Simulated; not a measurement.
Reactions of CH4BClFSb (`C[B](F)[SbH][Cl]`).

Isolated molecules relaxed with PBE0-D4/def2-TZVP; ΔE leaves out vibrations. CCSD(T)/CBS is the MP2 limit (def2-TZVPP, def2-QZVPP) plus CCSD(T) − MP2 in def2-TZVPP, frozen cores. This one scheme is used for every species. Functionals use def2-TZVPP. B3LYP here is the variant with VWN-RPA as its local correlation; programs differ in this. def2 core potentials past Kr. For Ge, I, Sb outer-core shells are correlated without core-valence functions, which leaves a few kJ/mol of doubt a bond. Scalar relativity is left out up to krypton. Each species was taken in one conformer, which may not be the lowest. Close contacts that the SMILES don't draw, and that count in the energies: S···B 2.43 Å in `CB(F)C(O)S`.

```tsv
reaction	B3LYP-D4 (kJ/mol)	CCSD(T)/CBS(def2) (kJ/mol)
`C[B](F)[SbH][Cl]` + `C[SiH3]` → `CB(C)F` + `[SiH3][SbH][Cl]`	-42	-40
`C[B](F)[SbH][Cl]` + `N[SiH3]` → `[SiH3][SbH][Cl]` + `CB(N)F`	-117	-112
`C[B](F)[SbH][Cl]` + H₂O → `CB(O)F` + `[Cl][SbH2]`	-146	-136
`C[B](F)[SbH][Cl]` + `BNC` → `BN(C)B(C)F` + `[Cl][SbH2]`	-83	-83
`C[B](F)[SbH][Cl]` + `F[SiH2][SiH3]` → `CB(F)[SiH2]F` + `[SiH3][SbH][Cl]`	-7	-4
`C[B](F)[SbH][Cl]` + `[SiH3][GeH3]` → `C[B](F)[GeH3]` + `[SiH3][SbH][Cl]`	3	3
`C[B](F)[SbH][Cl]` + `OCS` → `CB(F)C(O)S` + `[Cl][SbH2]`	-11	-3
`C[B](F)[SbH][Cl]` + `[SiH3]O[SiH3]` → `CB(F)O[SiH3]` + `[SiH3][SbH][Cl]`	-75	-72
`C[B](F)[SbH][Cl]` + `C=CC[SiH3]` → `C=CCB(C)F` + `[SiH3][SbH][Cl]`	-41	-39
`C[B](F)[SbH][Cl]` + HI → `CB(F)I` + `[Cl][SbH2]`	-61	-61
```

Largest T1 diagnostic: 0.013, for `C[B](F)[SbH][Cl]`.

Wall-clock times of runs on species here (2 to 14 atoms): PBE0-D4/def2-TZVPP single point (23 runs), 0.2 to 3.8 s each; PBE0-D4/def2-TZVP relaxation (23 runs), 0.8 s to 3.2 min each; MP2/def2-QZVPP single point (17 runs), 4.2 to 57 s each; PBE0-D4/def2-TZVP vibrational analysis (21 runs), 0.8 s to 4.3 min each. They ran on 2 to 4 threads of various AMD EPYC, Arm Neoverse and Intel Xeon processors (where recorded). Some hosts were shared, so the times are rough. The program was a development build.
